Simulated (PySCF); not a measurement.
# InH2(nPr): computed shieldings and shifts

InH2(nPr), C3H9In, point group C1.

Geometry (Å), atoms numbered from 1 in this order:
```xyz
13

In    1.2352    2.0786    0.7739
H     2.9761    2.1029    0.8009
H     0.3746    3.5911    0.7048
C     0.1455    0.1897    0.7648
C    -0.1927   -0.2953   -0.6458
C    -0.9628   -1.6097   -0.6573
H    -0.7802    0.3226    1.3499
H     0.7515   -0.5666    1.2911
H     0.7319   -0.4191   -1.2385
H    -0.7848    0.4698   -1.1798
H    -1.9170   -1.5130   -0.1148
H    -1.1915   -1.9411   -1.6826
H    -0.3856   -2.4100   -0.1667
```

GIAO calculations in PySCF 2.14.0 with density-fitted response routines on the PBE0-D3(BJ)/def2-SVP structure: isolated species, scalar relativity only through the core potential, equivalent atoms averaged; basis pcSseg-1 (def2-TZVP on In).

Question: Give the isotropic shieldings (ppm) with KT2, PBE0.

Answer: 
| atoms | environment | KT2 | PBE0 |
| --- | --- | --- | --- |
| C4 | carbon bonded to C, In, 2 H | 156.6 | 162.5 |
| C6 | carbon bonded to C, 3 H | 160.9 | 162.5 |
| C5 | carbon bonded to 2 C, 2 H | 161.4 | 164.2 |
| H2/H3 | hydrogen on a In bonded to C | 24.26 | 24.73 |
| H9/H10 | hydrogen on a carbon bonded to 2 C | 29.70 | 29.91 |
| H7/H8 | hydrogen on a carbon bonded to C, In | 29.83 | 30.17 |
| H11/H12/H13 | hydrogen on a carbon bonded to C | 30.10 | 30.19 |
| HOMO–LUMO gap (eV) | – | 3.63 | 5.51 |

Question: And the chemical shifts, against references computed in the same way?

Answer: 
| atoms | nucleus, reference | KT2 | PBE0 |
| --- | --- | --- | --- |
| C4 | ¹³C, TMS | 26.6 | 21.9 |
| C6 | ¹³C, TMS | 22.3 | 21.9 |
| C5 | ¹³C, TMS | 21.8 | 20.2 |
| H2/H3 | ¹H, TMS | 6.92 | 6.54 |
| H9/H10 | ¹H, TMS | 1.48 | 1.36 |
| H7/H8 | ¹H, TMS | 1.35 | 1.10 |
| H11/H12/H13 | ¹H, TMS | 1.08 | 1.07 |

Question: Which part of the shielding of C4 depends on the functional?

Answer: Diamagnetic: KT2 252, PBE0 250 ppm; paramagnetic: KT2 -95, PBE0 -87 ppm. The diamagnetic part, set mainly by inner electrons, hardly moves; the paramagnetic part goes with low-lying magnetically allowed excitations and carries the spread.

In is described by an effective core potential, so it has no shielding of its own here; spin–orbit effects on the atoms bonded to it, which can be large, are absent, and the values of these neighbours are rough.

Wall-clock times with 13 atoms in the input: PBE0/pcSseg-1 In:def2-TZVP NMR shielding, 8.1 s; KT2/pcSseg-1 In:def2-TZVP NMR shielding, 14 s. They ran on one thread (processor not recorded). The times give a sense of scale, and aren't a controlled comparison.
